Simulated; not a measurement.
Consider the ligand exchange at the Hf–C bond: `[CH3][Hf]([F])([F])[F]` + CH₃SH → `C[S][Hf]([F])([F])[F]` + CH₄.

Gas-phase electronic energies from the program, PBE0-D4/def2-TZVP geometries. CCSD(T)/CBS is the MP2 limit (def2-TZVPP, def2-QZVPP) plus CCSD(T) − MP2 in def2-TZVPP, frozen cores. This one scheme is used for every species. DFT in def2-TZVPP. def2 core potentials past Kr. For Hf outer-core shells are correlated without core-valence functions, which leaves a few kJ/mol of doubt a bond. One conformer a species, not always the lowest. Close contacts that the SMILES don't draw, and that count in the energies: H···Hf 2.70 Å in `C[S][Hf]([F])([F])[F]`.

`[CH3][Hf]([F])([F])[F]`:

Cartesian coordinates in Å:
```
C -0.079 -1.069 -0.420
Hf 0.072 0.976 0.383
F -1.284 1.988 -0.484
F -0.213 0.832 2.258
F 1.822 1.587 -0.042
H 0.068 -1.081 -1.506
H -1.062 -1.506 -0.214
H 0.676 -1.727 0.024
```

CH₃SH:

Z-matrix (Å, degrees):
```
C
S 1 1.806
H 1 1.089 2 111.5
H 1 1.089 2 111.5 3 -123.8
H 1 1.090 2 106.2 3 118.1
H 2 1.342 1 97.1 3 61.9
```

`C[S][Hf]([F])([F])[F]`:

Z-matrix (Å, degrees):
```
C
Hf 1 3.040
S 1 1.831 2 52.5
H 1 1.088 2 124.8 3 87.6
H 1 1.097 2 61.8 3 -180.0
H 1 1.088 2 124.8 3 -87.6
F 2 1.896 1 146.4 3 -0.1
F 2 1.902 1 87.4 3 126.0
F 2 1.902 1 87.4 3 -126.2
```

CH₄:

Z-matrix (Å, degrees):
```
C
H 1 1.090
H 1 1.090 2 109.5
H 1 1.090 2 109.5 3 -120.0
H 1 1.090 2 109.5 3 120.0
```

```csv
level,ΔE (kJ/mol)
B97M-V,-133.0
B2PLYP,-127.1
revPBE,-121.4
r2SCAN0,-129.9
```

Q: What does CCSD(T)/CBS give? (Best estimate.)

A: the program gave: -126.8 kJ/mol. The listed levels differ from it by -6.2, -0.3, 5.4, -3.1 kJ/mol.

Largest T1 diagnostic among the species: 0.016.

The D4 term adds −5.1 kJ/mol with B3LYP and −2.9 kJ/mol with PBE0; it sums over pairs of atoms, weighted by their polarisabilities, and B3LYP, whose exchange is more repulsive, gets the larger term. Leaving LDA and LC-ωPBE aside and taking each functional with its dispersion term where it has one, the values, not all of them listed here, spread over 10.0 kJ/mol, from B97M-V to CAM-B3LYP-D4.

B3LYP here is the variant with VWN-RPA as its local correlation; programs differ in this.

CCSD(T)/CBS has its own doubt, a few kJ/mol and more with outer-core shells, so smaller differences from it don't rank the levels.

Wall times of runs on species here (5 to 9 atoms): PBE0-D4/def2-TZVPP single point (4 runs), 0.25 to 6 s each on 2 to 4 threads; B3LYP-D4/def2-TZVPP single point (4 runs), 0.4 to 8.5 s each on 2 to 4 threads; CCSD(T)/def2-TZVPP single point (4 runs), 0.55 s to 2.3 min each on 2 to 4 threads, plus one NVIDIA H100 GPU for one of the runs; B97M-V/def2-TZVPP single point (4 runs), 0.9 to 16 s each on 2 to 4 threads; PBE0-D4/def2-TZVP vibrational analysis (3 runs), 1.7 to 71 s each on 2 to 4 threads; CCSD(T)/def2-QZVPP single point (2 runs), 4.8 to 14 s each on 2 to 4 threads. They ran on Arm Neoverse V2 or Intel Xeon 6975P-C (where recorded). Some hosts and some GPUs were shared with other jobs. The program was a development build.
